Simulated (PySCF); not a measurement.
Someone meant to run PySCF with HF/STO-3G on F₄Te, triplet (typed; the unrestricted solution is spin-contaminated), geometry from GFN2-xTB (a higher spin typed on purpose: for a closed-shell molecule this is an excited state) (all electrons, no relativity).

The PySCF input:
```python
from pyscf import gto, scf

mol = gto.Mole()
mol.atom = '''
    Te   -0.012130    0.007173    0.048294
    F    -0.147243    1.813877    1.048779
    F     0.214412   -1.520239   -1.226915
    F    -0.480091   -1.442913    1.448890
    F     0.483005    1.107832   -1.549785
'''
mol.basis = 'sto-3g'
mol.charge = 0
mol.spin = 2
mol.verbose = 3
mol.build()

mf = scf.RHF(mol)
mf.kernel()
```

Output, abridged:

```
converged SCF energy = -6938.88194380368
```

Task: Find the mistake and give the fix.

Result: A restricted method was typed for an open shell. The run ends without an error, but with the result of another method (restricted open-shell): -6938.88194 Eh against -6938.91844 Eh for the correct input (22.90 kcal/mol). Signs: <S^2> 2.00 in place of 2.34. Mend: use the unrestricted one.
```diff
-mf = scf.RHF(mol)
+mf = scf.UHF(mol)
 mf.kernel()
```
